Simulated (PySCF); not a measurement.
ethylene glycol cation (C2H6O2), SMILES OCCO (connectivity only; charge and spin as stated), charge +1, multiplicity 2.

Geometry optimised at PBE-D3(BJ)/def2-SVP. The geometry has at least one imaginary mode, so it is a saddle point at that level. The spin state was assumed, not searched. One conformer was computed; it need not be the lowest.

Computed with TDA-PBE0/def2-SVPD in PySCF 2.14.0.

Vertical excitations. 

Computed lowest excited states:
```csv
state,energy (eV),λ (nm),f,main pairs
root 1,2.13,582,0.105,β HOMO→LUMO 96 %
root 2,2.46,504,0.001,"β HOMO−1→LUMO 81 %, β HOMO−2→LUMO 17 %"
root 3,3.29,377,0.001,"β HOMO−2→LUMO 81 %, β HOMO−1→LUMO 18 %"
root 4,4.68,265,0.103,β HOMO−3→LUMO 96 %
root 5,5.13,241,0.003,β HOMO−4→LUMO 96 %
root 6,6.63,187,0.011,β HOMO−5→LUMO 97 %
root 7,7.11,174,0.004,β HOMO−6→LUMO 94 %
root 8,7.75,160,0.000,"α HOMO→LUMO 24 %, β HOMO→LUMO+1 71 %"
root 9,8.03,154,0.008,"α HOMO→LUMO 11 %, β HOMO−7→LUMO 80 %"
root 10,8.12,153,0.000,"α HOMO→LUMO 61 %, β HOMO→LUMO+1 20 %, β HOMO−7→LUMO 16 %"
```
Unrestricted roots are not spin-pure.
